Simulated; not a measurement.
C2HF2O2 (SMILES O=C(O)[C](F)F), doublet (typed; the unrestricted solution is spin-contaminated), at a GFN2-xTB geometry, with bond 5-4 at 3.0 times its length.

Here is a job for the program.
Input:
```yaml
crystal:
  periodic: [false, false, false]
  atoms:
    - {symbol: O, position_ang: [1.00908423, 1.50155229, 0.03543537]}
    - {symbol: C, position_ang: [0.71160733, 0.32632795, 0.04060336]}
    - {symbol: O, position_ang: [1.60255857, -0.67830943, 0.12156161]}
    - {symbol: C, position_ang: [-0.63484075, -0.16142983, -0.03898753]}
    - {symbol: F, position_ang: [-3.77321761, 2.20219460, -0.29911408]}
    - {symbol: F, position_ang: [-0.96947956, -1.43320129, -0.03424534]}
    - {symbol: H, position_ang: [2.50027146, -0.31452482, 0.17380460]}
basis:
  gaussian:
    orbitals: 3-21G.json
hamiltonian:
  xc: hf
magnetization: {spin_polarized: true, initial_magnetization: 1}
```
The basis file holds 3-21G in the JSON format of the Basis Set Exchange.

### Question
What does this run give for the total energy, <S^2>, number of basis functions?

### Answer

```
Item                              Value
-------------------------  ------------
total energy               -422.4257 Eh
<S^2>                             1.852
number of basis functions            56
```
